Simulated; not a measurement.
Consider the hydrogenolysis of the Si–C bond: `O[Si](F)([AlH2])CCl` + H₂ → `O[SiH](F)[AlH2]` + `CCl`.

Gas-phase electronic energies from the program, PBE0-D4/def2-TZVP geometries. CCSD(T)/CBS is the MP2 limit (def2-TZVPP, def2-QZVPP) plus CCSD(T) − MP2 in def2-TZVPP, frozen cores. This one scheme is used for every species. DFT in def2-TZVPP. One conformer a species, not always the lowest. Close contacts that the SMILES don't draw, and that count in the energies: Cl···Al 2.57 Å in `O[Si](F)([AlH2])CCl`.

CCSD(T)/CBS gives +0.05 eV.

(1) Another level gave +0.01 eV. Which?
A. CCSD(T)/def2-TZVPP
B. CAM-B3LYP-D4/def2-TZVPP
C. r2SCANh-D4/def2-TZVPP
D. HF/def2-TZVPP

Largest T1 diagnostic among the species: 0.012.

Results:

(1) A. CCSD(T)/def2-TZVPP 0.01, HF/def2-TZVPP -0.44, CAM-B3LYP-D4 -0.04, r2SCANh-D4 0.10 eV.

Leaving LDA and LC-ωPBE aside and taking each functional with its dispersion term where it has one, the values, not all of them listed here, spread over 0.24 eV, from B2PLYP to revPBE-D4. LDA lies +0.21 eV from PBE without D4. In def2-TZVPP, CCSD(T) changes the Hartree–Fock value by +0.45 eV (the triples alone add +0.09 eV) and MP2 changes it by +0.51 eV. At CCSD(T), def2-SVP lies −0.10 eV from the extrapolated value and def2-TZVPP −0.04 eV.

CCSD(T)/CBS has its own doubt, a few kJ/mol and more with outer-core shells, so smaller differences from it don't rank the levels.

Wall-clock times of runs on species here (2 to 11 atoms): CCSD(T)/def2-SVP single point (4 runs), 0.1 to 6.5 s each; PBE0-D4/def2-TZVP vibrational analysis (4 runs), 0.15 s to 4.8 min each. They ran on 2 to 4 threads of Arm Neoverse V2 (where recorded). Some hosts were shared, and the program was a development build.
